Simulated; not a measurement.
Cm11+, configuration [Hg] 5f3 6p2. All-electron calculation, Dirac Kohn-Sham, LDA (Slater exchange, Perdew-Wang correlation), spin-unpolarised, spherical densities, finite nucleus; open shells fill j = l - 1/2 first; Fermi nuclear charge, rms radius 5.8153 fm. Program: a radial shooting solver on a logarithmic mesh with Libxc functionals.

Unscreened Slater integrals over Kohn-Sham orbitals (eV). Large and small components are both included. Empty in this configuration: 5f7/2.

F0(5f5/2,5f5/2): 24.947
F2(5f5/2,5f5/2): 12.914
F4(5f5/2,5f5/2): 8.6349
F0(5f5/2,6p1/2): 20.885
G2(5f5/2,6p1/2): 6.1993
F0(5f5/2,6s1/2): 21.767
G3(5f5/2,6s1/2): 6.2197
F0(5f5/2,5d5/2): 27.343
F2(5f5/2,5d5/2): 13.865
F4(5f5/2,5d5/2): 9.2258
G1(5f5/2,5d5/2): 17.054
G3(5f5/2,5d5/2): 10.703
G5(5f5/2,5d5/2): 7.7018
F0(5f5/2,5f7/2): 24.774
F2(5f5/2,5f7/2): 12.829
F4(5f5/2,5f7/2): 8.5787
G2(5f5/2,5f7/2): 12.809
G4(5f5/2,5f7/2): 8.5675
G6(5f5/2,5f7/2): 6.3683
F0(6p1/2,6p1/2): 18.820
F0(6p1/2,6s1/2): 19.371
G1(6p1/2,6s1/2): 13.491
F0(6p1/2,5d5/2): 22.031
G3(6p1/2,5d5/2): 3.1468
F0(6p1/2,5f7/2): 20.800
G4(6p1/2,5f7/2): 4.8805
F0(6s1/2,6s1/2): 19.997
F0(6s1/2,5d5/2): 23.091
G2(6s1/2,5d5/2): 4.2812
F0(6s1/2,5f7/2): 21.669
G3(6s1/2,5f7/2): 6.3554
F0(5d5/2,5d5/2): 30.717
F2(5d5/2,5d5/2): 16.306
F4(5d5/2,5d5/2): 11.163
F0(5d5/2,5f7/2): 27.105
F2(5d5/2,5f7/2): 13.683
F4(5d5/2,5f7/2): 9.0830
G1(5d5/2,5f7/2): 16.765
G3(5d5/2,5f7/2): 10.514
G5(5d5/2,5f7/2): 7.5656
F0(5f7/2,5f7/2): 24.606
F2(5f7/2,5f7/2): 12.751
F4(5f7/2,5f7/2): 8.5290
F6(5f7/2,5f7/2): 6.3400

Run time: the run behind this took 0.17 s of wall time on one thread (processor not recorded).
